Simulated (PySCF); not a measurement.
# Electron correlation in Pa⁶⁵⁺ (protactinium, charge +65)

[Ar] 3d8, high-spin 3F determinant. Calculation: PySCF 2.14, in an uncontracted even-tempered set (16 s from 20 bohr⁻², ratio 2.5; 10 p from 26 bohr⁻², ratio 2.5; 7 d from 26 bohr⁻², ratio 2.5; 4 f from 100 bohr⁻², ratio 2.7; 3 g from 150 bohr⁻², ratio 2.7); the non-relativistic Hamiltonian (point nucleus). Frozen: [Ne]; 16 electrons correlated; the 26 highest virtual orbitals of each spin left out.

MP2 pair energies summed by pair of shells (mhartree):

| pair | energy | share (%) |
| --- | --- | --- |
| 3d-3d | -246.15 | 39.3 |
| 3p-3d | -234.19 | 37.4 |
| 3p-3p | -65.07 | 10.4 |
| 3s-3d | -42.78 | 6.8 |
| 3s-3p | -33.18 | 5.3 |
| 3s-3s | -4.81 | 0.8 |

Total MP2 correlation energy: -626.19 mhartree.

At this charge a non-relativistic calculation is a model, useful for the Z dependence of the correlation energy.

Spin-orbit coupling is strong in this species, so the high-spin LS determinant is a model state.
